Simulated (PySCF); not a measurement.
**SMILES C=C1COC[C@@H]1C, C₆H₁₀O**

Cartesian coordinates in Å; atom numbers follow the order of the lines, from 1:
```xyz
17

C    -1.728    1.002    0.707
C    -0.855    0.264    0.050
C    -1.152   -0.998   -0.722
O     0.096   -1.536   -1.108
C     0.992   -0.450   -1.220
C     0.627    0.513   -0.080
C     1.354    0.151    1.217
H    -1.432    1.903    1.218
H    -2.770    0.739    0.759
H    -1.683   -1.750   -0.134
H    -1.757   -0.758   -1.612
H     2.005   -0.848   -1.150
H     0.864    0.048   -2.194
H     0.841    1.551   -0.343
H     2.420    0.340    1.117
H     1.203   -0.902    1.442
H     0.968    0.743    2.044
```

Theory: GIAO wB97X-D/pcSseg-1 magnetisability, rotational g tensor and spin-rotation constants, non-relativistic, gas phase (PySCF 2.14.0). Geometry: GFN2-xTB.

(1) Give the nuclear spin-rotation constants along the inertial axes (H = +C I·J) beside the isotropic shieldings.

(2) How do the rotational constants and the g tensor change when H8, H9, H10, H11, H12, H13, H14, H15, H16, H17 are replaced by deuterium?

## Answers

(1) Rotational constants 3.4606, 3.0087, 1.9111 GHz. A star marks the isotopologue with that one atom substituted, in its own axes.
| atom | isotope | Caa (kHz) | Cbb (kHz) | Ccc (kHz) | mean (kHz) | σ (ppm) |
| --- | --- | --- | --- | --- | --- | --- |
| H8 | 1H | -0.125 | 0.019 | -0.185 | -0.097 | 26.5 |
| H9 | 1H | -0.220 | 0.106 | -0.193 | -0.103 | 26.6 |
| H10 | 1H | -0.367 | -0.210 | 0.074 | -0.168 | 27.1 |
| H11 | 1H | -0.387 | 0.001 | -0.055 | -0.147 | 27.4 |
| H12 | 1H | -0.024 | -0.133 | -0.195 | -0.117 | 28.1 |
| H13 | 1H | -0.313 | -0.257 | 0.052 | -0.172 | 27.9 |
| H14 | 1H | -0.322 | -0.244 | -0.006 | -0.191 | 29.4 |
| H15 | 1H | -0.270 | -0.055 | -0.198 | -0.174 | 30.7 |
| H16 | 1H | -0.340 | -0.279 | -0.008 | -0.209 | 30.4 |
| H17 | 1H | 0.030 | -0.293 | -0.214 | -0.159 | 30.8 |
| C1 | 13C* | 0.961 | 1.218 | 0.294 | 0.824 | 77.0 |
| C2 | 13C* | 1.323 | 1.491 | 0.436 | 1.083 | 20.3 |
| C3 | 13C* | 0.594 | 0.722 | 0.517 | 0.611 | 111.6 |
| O4 | 17O* | -0.139 | -0.235 | -0.241 | -0.205 | 297.0 |
| C5 | 13C* | 0.854 | 0.607 | 0.472 | 0.644 | 108.7 |
| C6 | 13C* | 0.583 | 0.548 | 0.365 | 0.499 | 143.4 |
| C7 | 13C* | 0.485 | 0.456 | 0.311 | 0.417 | 161.8 |

For the geometry as given, no vibrational averaging.

(2) Constants 2.7517, 2.4987, 1.5968 GHz; g -0.0164, -0.0172, -0.0048, against -0.0194, -0.0218, -0.0056 before.

The PySCF run behind this (17 atoms in its input) needed 50 s of wall time on one thread of Arm Neoverse N1, with a peak memory of 0.81 GiB. The host was shared with other jobs.
